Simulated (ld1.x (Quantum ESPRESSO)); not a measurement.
**tungsten (W) PAW: all-electron and pseudo phase curves**

```json
{
  "Element": "W (Z = 74)",
  "Generator": "ld1.x (Quantum ESPRESSO) 7.5",
  "Type": "PAW",
  "Functional": "PBE",
  "Relativity": "scalar-relativistic",
  "Frozen core": "[Kr] 4d10 4f14 5s2",
  "Valence charge": "12",
  "Reference configuration": "5p6 5d4 6s1.75 6p0.25",
  "Partial waves": "6s (bound): rcut 2.25, rcutus 2.55 bohr; 6s channel at 1.55 Ry: rcut 2.25, rcutus 2.55 bohr; 5p (bound): rcut 1.85, rcutus 2.35 bohr; 6p (bound): rcut 1.85, rcutus 2.35 bohr; 5d (bound): rcut 1.30, rcutus 1.50 bohr; 5d channel at 3.75 Ry: rcut 1.30, rcutus 1.50 bohr; 5f channel at 0.2 Ry: rcut 2.00, rcutus 2.45 bohr",
  "Local potential": "all-electron potential smoothed inside 1.45 bohr (lloc = -1)",
  "Core correction": "a·sin(br)/r model core, default radius (core density twice the valence density)",
  "Augmentation charge": "BESSEL, radius 1.30 bohr"
}
```

The phase is arctan(r·u′/u) with u = r·R(r), unwrapped; energies in Ry, scanned from -5 to 5 Ry. A pole is an energy at which the radial function vanishes at the test radius. The pseudo phase is shifted by a multiple of π to meet the all-electron one at the reference energy, and phase errors are pseudo minus all-electron; the curves can meet again beyond the range given. Levels narrower than the energy grid can be missing from the lists of poles. n/a: not evaluated, since a narrow level or a reset projector energy made the automatic matching unsafe.

Question: For each channel, where are the poles, and over which energies does the pseudopotential scatter like the atom?

Answer:

```
channel  radius (bohr)  reference energy (Ry)  poles, all-electron  poles, pseudo  unbroken range about the reference energy with phases within 0.05 rad  phase error 1 Ry above the reference energy (rad)
      s           2.76                  -0.44                 1.71           1.71                                                              below 4.2                                             -0.000
      p           2.76                  -0.12          -3.15, 3.27    -3.16, 2.55                                                            -3.2 to 0.5                                             -0.076
      d           2.76                  -0.36                 0.14           0.14                                                        the whole range                                             +0.000
      f           2.76                   0.20                 3.48           3.32                                                                    n/a                                                n/a
```

Note: ghost state, extra bound levels that the all-electron valence spectrum of the same l lacks: s at -201.4 eV (p not tested). A true bound ghost makes a file unfit for plane-wave use. Its overlap operator is not positive definite in a basis up to 400 Ry (lowest eigenvalue p -0.38), so the file is unfit for use: the generalised eigenproblem breaks down once the basis is large enough, and its test numbers describe a broken file.

Phases in the d channel:

```csv
E (Ry),all-electron,pseudo
-5.00,1.405,1.405
-4.48,1.395,1.395
-3.96,1.383,1.383
-3.44,1.368,1.368
-2.92,1.348,1.348
-2.40,1.320,1.320
-1.88,1.275,1.275
-1.36,1.188,1.188
-0.84,0.893,0.893
-0.32,-1.071,-1.071
0.20,-1.593,-1.593
0.72,-1.737,-1.736
1.24,-1.854,-1.854
1.76,-2.032,-2.032
2.28,-2.480,-2.479
2.80,-3.619,-3.618
3.32,-4.260,-4.260
3.84,-4.473,-4.473
4.36,-4.573,-4.573
4.88,-4.634,-4.634
```

Timing: the calculation behind this needed 1.4 s of wall time on one thread (processor not recorded).
